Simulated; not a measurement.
Results of a calculation; reference values are marked as such.
Excited configurations of Rn I: one electron is placed in a higher orbital outside [Hg] 6p5. The ground configuration is [Rn]. Level of theory: scalar-relativistic Kohn-Sham, r2SCAN, spin-polarised, spherical densities, finite nucleus; open shells are filled with parallel spins first (spin-orbit coupling, left out, can overturn this in heavy ions); meta-GGA in the generalised Kohn-Sham scheme; Fermi nuclear charge, rms radius 5.6915 fm (a radial shooting solver on a logarithmic mesh with Libxc functionals). Excitation = E - E(ground); binding = E(ion) - E, where the ion is the core of charge +1; n* = 1/sqrt(2 binding) in atomic units, and the quantum defect is n - n*.

| outer orbital | excitation (eV) | binding (eV) | n* | quantum defect | eigenvalue (eV) | <r> (bohr) |
|---|---|---|---|---|---|---|
| 6d | 9.939 | 1.928 | 2.656 | 3.344 | -0.641 | 7.427 |
| 6f | 11.264 | 0.603 | 4.749 | 1.251 | -0.348 | 30.56 |
| 7s | 8.025 | 3.842 | 1.882 | 5.118 | -2.365 | 5.646 |
| 7p | 9.560 | 2.307 | 2.428 | 4.572 | -1.342 | 8.311 |

The Delta-SCF ionisation energy is 11.867 eV (NIST Atomic Spectra Database: 10.749 eV, measured). Self-interaction in the functional shifts the binding energies and quantum defects, so they are the method's values and not measured ones. Open shells are spherical and high-spin; term and fine-structure splittings are not resolved. Spin-orbit splitting is averaged out at the scalar-relativistic level.

Timing: 6 timed runs behind this took 0.26 to 0.66 s of wall time each (median 0.31 s), on one thread (processor not recorded).
